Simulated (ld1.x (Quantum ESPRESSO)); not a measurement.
**La: RRKJ pseudisation with PBEsol, fully relativistic reference atom.**

```
Element                 : lanthanum (La)
Generator               : ld1.x (Quantum ESPRESSO) 7.5
Type                    : norm-conserving RRKJ (Kleinman–Bylander form)
Functional              : PBEsol
Relativity              : fully relativistic
Frozen core             : [Kr] 4d10
Valence charge          : 11
Reference configuration : 4f0 5s2 5p6 5d2 6s1 6p0
Partial waves           : 5s (bound): rc 1.95 bohr; 5p (bound): rc 2.00 bohr; 4f (bound, empty): rc 2.00 bohr; 5d (bound): rc 3.45 bohr
Local potential         : the d channel
Core correction         : none
```

Open shells are filled in proportion to 2j + 1 (rel_dist='average').

Occupied shells without a wave of their own: 6s. They enter only through the test configuration that unscreens the potential.

All-electron outer shells of the reference configuration (PBEsol, scalar-relativistic, ld1.x):

| shell | level (eV) | outermost node (bohr) | outermost maximum (bohr) |
| --- | --- | --- | --- |
| 4p | -198.10 | 0.34 | 0.63 |
| 4d | -102.11 | 0.32 | 0.68 |
| 5s | -37.36 | 0.77 | 1.41 |
| 5p | -20.93 | 0.83 | 1.60 |
| 6s | -3.16 | 1.87 | 3.93 |
| 4f | -2.79 | – | 0.75 |
| 5d | -2.16 | 0.95 | 2.27 |
| 6p | -1.03 | 2.23 | 5.24 |

(1) Does the generator finish with these settings?

## Answers

(1) No. ld1.x (Quantum ESPRESSO) 7.5 stopped with "compute_phi: phi has nodes before r_c": the RRKJ expansion in Bessel functions gave a pseudo-wave with a node inside its radius. Before that it printed "This function has    1 nodes for 0 < r <    1.929".

The run behind this lasted 0.21 s of wall time on one thread (processor not recorded).
